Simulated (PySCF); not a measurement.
Order these species by their calculated properties.

Each SMILES stands for a single optimised conformer of the isolated species (atoms past krypton carry core potentials, spin–orbit coupling is left out); the electronic structure was computed with PySCF and density fitting.

The conformers computed, where there is a choice (atom-mapped SMILES and torsion angles):
- `[CH2:1]=[CH:2][c:3]1[cH:4][c:5]([F:6])[o:7][c:8](=[O:9])[cH:10]1`: C1–C2–C3–C4 1°
- `[CH3:1][O:2][C:3](=[O:4])[P:5]([CH3:6])[CH2:7][S:8][CH3:9]`: C1–O2–C3–O4 1°, O2–C3–P5–C6 -46°, C3–P5–C7–S8 -177°, P5–C7–S8–C9 -171°

**Question.** Rank by static isotropic polarisability, highest first (B3LYP/def2-SVPD at PBE0-D3(BJ)/def2-SVP geometries).
A. `[OH][Ti]([F])([F])[F]`
B. `[H][Ga]([H])([H])(<-[n]1ccccc1)<-[n]1ccccc1`
C. `c1(Br)ncccc1`
D. `C=Cc1cc(F)oc(=O)c1`
E. `COC(=O)P(C)CSC`

**Answer.** B (168.0 au), E (119.9 au), D (97.0 au), C (86.6 au), A (37.8 au).

**Question.** Rank by HOMO energy, lowest first (B3LYP/def2-SVPD at PBE0-D3(BJ)/def2-SVP geometries).
A. `c1c(=O)oc(cc1C=C)F`
B. `COC(=O)P(C)CSC`
C. `CC1=CC=C(C)C=C1`
D. `Brc1ccccn1`
E. `[OH][Ti]([F])([F])[F]`

**Answer.** E (-10.52 eV), D (-7.22 eV), A (-6.92 eV), C (-6.45 eV), B (-6.25 eV).

**Question.** Rank by dipole moment, lowest first (B3LYP/def2-SVPD at PBE0-D3(BJ)/def2-SVP geometries).
A. `Cc1ccc(C)cc1`
B. `COC(=O)P(C)CSC`
C. `Brc1ccccn1`
D. `C=CC1=CC(=O)OC(F)=C1`

**Answer.** A (0.00 D), B (2.50 D), C (3.36 D), D (5.22 D).

**Question.** By how much do the two ends of that ranking differ?

**Answer.** By 5.22 D, between `C=Cc1cc(F)oc(=O)c1` and `Cc1ccc(C)cc1`.

**Question.** Rank by HOMO–LUMO gap, lowest first (B3LYP/def2-SVPD at PBE0-D3(BJ)/def2-SVP geometries).
A. `[H][Ga]([H])([H])(<-[n]1ccccc1)<-[n]1ccccc1`
B. `COC(P(CSC)C)=O`
C. `Brc1ccccn1`
D. `[OH][Ti]([F])([F])[F]`
E. `Cc1ccc(C)cc1`

**Answer.** A (5.10 eV), B (5.55 eV), C (5.76 eV), E (6.06 eV), D (7.73 eV).

**Question.** Rank by lowest singlet excitation, highest first (TDDFT B3LYP/def2-SVPD at PBE0-D3(BJ)/def2-SVP geometries).
A. Ga(py)2H3 (`[H][Ga]([H])([H])(<-[n]1ccccc1)<-[n]1ccccc1`)
B. 2-bromopyridine (`BrC1=CC=CC=N1`)
C. Ti(OH)F3 (`[OH][Ti]([F])([F])[F]`)
D. p-xylene (`CC1=CC=C(C)C=C1`)

**Answer.** C (6.06 eV), D (5.15 eV), B (4.95 eV), A (4.39 eV).

**Question.** Give the two extremes of that set as wavelengths.

**Answer.** `[H][Ga]([H])([H])(<-[n]1ccccc1)<-[n]1ccccc1`: 283 nm; `[OH][Ti]([F])([F])[F]`: 205 nm.

**Question.** Rank by smallest rotational constant, highest first (PBE0-D3(BJ)/def2-SVP).
A. `c1nnco1`
B. `[Br][Hg][Br]`
C. `C=Cc1cc(F)oc(=O)c1`
D. `BrC1=CC=CC=N1`
E. `COC(=O)P(C)CSC`
F. `Cc1ccc(C)cc1`

**Answer.** A (5.224 GHz), F (1.148 GHz), D (0.874 GHz), C (0.709 GHz), B (0.549 GHz), E (0.478 GHz).

**Question.** Give the two extremes of that set in cm⁻¹.

**Answer.** `COC(=O)P(C)CSC`: 0.0159 cm⁻¹; `c1nnco1`: 0.1742 cm⁻¹.

Wall time of the runs: PBE0-D3(BJ)/def2-SVP geometry optimisation (6 runs, 3 to 20 atoms), 12 s to 5.4 min each on one thread; TDDFT B3LYP/def2-SVPD (6 runs, 6 to 26 atoms), 51 s to 4.9 min each on 1 to 2 threads. They ran on Arm Neoverse V1 or Intel Xeon Platinum 8488C (where recorded). The times give a sense of scale, and aren't a controlled comparison. Some hosts were shared, so the times are rough.
